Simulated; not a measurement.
Reactions of CH₁₀BNSi₂, SMILES `BN(C)[SiH2][SiH3]`.

Computed with an electronic-structure code on PBE0-D4/def2-TZVP structures; ΔE is electronic, products minus reactants. CBS: MP2 limit from def2 TZ/QZ plus the TZ coupled-cluster correction, frozen cores. This one scheme is used for every species. def2 core potentials past Kr. For Ge, Sn outer-core shells are correlated without core-valence functions, which leaves a few kJ/mol of doubt a bond. Scalar relativity is left out up to krypton. One conformer a species, not always the lowest.

Question: Order these by ΔE at CCSD(T)/CBS, lowest first. (Best estimate.)
A. `BN(C)[SiH2][SiH3]` + `O[SiH]([SiH3])S` → `O[SiH](S)[SiH2][SiH3]` + `BN(C)[SiH3]`
B. `BN(C)[SiH2][SiH3]` + `[NH2][GeH3]` → `B[NH][GeH3]` + `CN[SiH2][SiH3]`
C. `BN(C)[SiH2][SiH3]` + `CCN` → `BN(C)[SiH3]` + `CCN[SiH3]`
D. `BN(C)[SiH2][SiH3]` + `[SiH3][SnH2][Cl]` → `[CH3][SnH]([SiH3])[Cl]` + `BN[SiH2][SiH3]`
E. `BN(C)[SiH2][SiH3]` + H₂ → `BN(C)[SiH3]` + SiH₄
F. `BN(C)[SiH2][SiH3]` + `C[O][AlH][NH2]` → `B[NH][AlH][O]C` + `CN[SiH2][SiH3]`
G. `BN(C)[SiH2][SiH3]` + H–F → `F[SiH2][SiH3]` + `BNC`
H. `BN(C)[SiH2][SiH3]` → `B[SiH2][SiH](C)N`

Answer: G (-81.6 kJ/mol), D (-66.6 kJ/mol), C (-44.2 kJ/mol), E (-19.2 kJ/mol), A (-8.1 kJ/mol), B (+5.4 kJ/mol), F (+28.9 kJ/mol), H (+81.5 kJ/mol).

Largest T1 diagnostic: 0.014, for `B[SiH2][SiH](C)N`.

Wall-clock times of runs on species here (2 to 15 atoms): PBE0-D4/def2-TZVP relaxation (20 runs), 0.15 s to 1.7 min each; PBE0-D4/def2-TZVP vibrational analysis (17 runs), 0.15 s to 5 min each. They ran on 2 to 4 threads of various AMD EPYC and Arm Neoverse processors (where recorded). Some hosts were shared, and the program was a development build.
